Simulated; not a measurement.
Values are calculated unless marked as measured or tabulated.
Es, configuration [Rn] 5f11 7s2.

Level of theory: scalar-relativistic Kohn-Sham, PBEsol, spin-polarised, spherical densities, point nucleus; open shells are filled with parallel spins first (spin-orbit coupling, left out, can overturn this in heavy ions); hard spherical wall at 3 bohr (a radial shooting solver on a logarithmic mesh with Libxc functionals).

Energy parts (eV):
| part | energy |
|---|---|
| total | -920281.09 |
| kinetic | 1124727.35 |
| electron-nucleus | -2371399.08 |
| Hartree | 340924.57 |
| exchange-correlation | -14533.94 |

Orbitals (lengths in bohr, moments of r in powers of bohr; <r^-3> diverges for s and p1/2):
| orbital | occ. | eigenvalue (eV) | <r> | <r^2> | <r^-3> |
|---|---|---|---|---|---|
| 1s down | 1 | -139309.1 | 0.01216 | 0.0002104 | - |
| 1s up | 1 | -139309.1 | 0.01216 | 0.0002104 | - |
| 2s up | 1 | -26788.70 | 0.05105 | 0.003114 | - |
| 2s down | 1 | -26788.68 | 0.05105 | 0.003114 | - |
| 2p up | 3 | -21575.37 | 0.04873 | 0.002918 | 65400 |
| 2p down | 3 | -21575.36 | 0.04873 | 0.002918 | 65400 |
| 3s up | 1 | -6901.168 | 0.1320 | 0.02000 | - |
| 3s down | 1 | -6900.784 | 0.1320 | 0.02000 | - |
| 3p up | 3 | -5480.299 | 0.1382 | 0.02220 | 16330 |
| 3p down | 3 | -5479.892 | 0.1382 | 0.02220 | 16340 |
| 3d up | 5 | -4395.846 | 0.1262 | 0.01861 | 1685 |
| 3d down | 5 | -4395.520 | 0.1262 | 0.01861 | 1685 |
| 4s up | 1 | -1814.080 | 0.2838 | 0.09088 | - |
| 4s down | 1 | -1813.821 | 0.2838 | 0.09089 | - |
| 4p up | 3 | -1352.087 | 0.3094 | 0.1087 | 4465 |
| 4p down | 3 | -1351.864 | 0.3094 | 0.1087 | 4464 |
| 4d up | 5 | -939.2282 | 0.3199 | 0.1176 | 425.7 |
| 4d down | 5 | -938.9789 | 0.3198 | 0.1175 | 425.7 |
| 4f up | 7 | -518.9175 | 0.3102 | 0.1118 | 97.93 |
| 4f down | 7 | -518.5382 | 0.3101 | 0.1118 | 97.92 |
| 5s up | 1 | -398.9301 | 0.5777 | 0.3730 | - |
| 5s down | 1 | -397.7626 | 0.5771 | 0.3724 | - |
| 5p up | 3 | -251.6466 | 0.6561 | 0.4833 | 1140 |
| 5p down | 3 | -250.1686 | 0.6554 | 0.4823 | 1144 |
| 5d up | 5 | -111.5415 | 0.7615 | 0.6593 | 90.45 |
| 5d down | 5 | -109.8341 | 0.7609 | 0.6583 | 90.78 |
| 6s up | 1 | -41.0365 | 1.284 | 1.834 | - |
| 6s down | 1 | -39.5376 | 1.289 | 1.848 | - |
| 6p up | 3 | -7.5262 | 1.540 | 2.602 | 176.6 |
| 6p down | 3 | -6.4141 | 1.547 | 2.625 | 173.1 |
| 5f up | 7 | 14.0342 | 1.113 | 1.465 | 10.33 |
| 5f down | 4 | 15.6741 | 1.121 | 1.488 | 10.23 |
| 6d up | 0 | 25.2691 | 1.790 | 3.455 | 13.47 |
| 6d down | 0 | 26.0191 | 1.796 | 3.475 | 13.25 |
| 7s up | 1 | 38.2213 | 1.896 | 3.976 | - |
| 7s down | 1 | 38.9076 | 1.896 | 3.976 | - |
| 7p up | 0 | 64.1517 | 1.852 | 3.888 | 208.1 |
| 6f up | 0 | 64.4241 | 1.826 | 3.782 | 5.836 |
| 7p down | 0 | 64.9334 | 1.849 | 3.879 | 208.6 |
| 6f down | 0 | 65.1174 | 1.822 | 3.774 | 5.936 |

The highest occupied level is 7s down at 38.908 eV. The configuration is held as typed, so some empty levels lie below it. Summed over all electrons, <r^2> = 57.71 bohr^2, which gives a Langevin (diamagnetic) susceptibility term of -45.7 x 10^-6 cm^3/mol.

The run behind this needed 0.36 s (wall time) on one thread (processor not recorded).
